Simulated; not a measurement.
`[CH3][SnH]([CH3])[Cl]` + `BO[SiH3]` → `[CH3][SnH]([Cl])[O][SiH3]` + `BC`  (redistribution)

Computed with an electronic-structure code on PBE0-D4/def2-TZVP structures; ΔE is electronic, products minus reactants. CBS: MP2 limit from def2 TZ/QZ plus the TZ coupled-cluster correction, frozen cores. This one scheme is used for every species. Functionals use def2-TZVPP. def2 core potentials past Kr. For Sn outer-core shells are correlated without core-valence functions, which leaves a few kJ/mol of doubt a bond. One conformer a species, not always the lowest.

```tsv
level	ΔE (kJ/mol)
PBE0-D4	78.0
B2PLYP	79.2
```

(1) What does CCSD(T)/CBS give? (Estimate.)

Largest T1 diagnostic among the species: 0.013.

## Answers

(1) The program gave: +76.8 kJ/mol. The listed levels differ from it by 1.2, 2.4 kJ/mol.

From r2SCAN to r2SCAN0 (25 % exact exchange), in def2-TZVPP and without D4, ΔE moves by +3.0 kJ/mol. In def2-TZVPP, CCSD(T) changes the Hartree–Fock value by +6.6 kJ/mol (the triples alone add +0.4 kJ/mol) and MP2 changes it by +8.2 kJ/mol.

CCSD(T)/CBS has its own doubt, a few kJ/mol and more with outer-core shells, so smaller differences from it don't rank the levels.

Wall times of runs on species here: PBE0-D4/def2-TZVP vibrational analysis (4 runs), 25 s to 2.4 min each. They ran on 2 to 4 threads of various AMD EPYC and Arm Neoverse processors (where recorded), plus one NVIDIA H100 GPU for one of the runs. Some shared hosts and GPUs; development build.
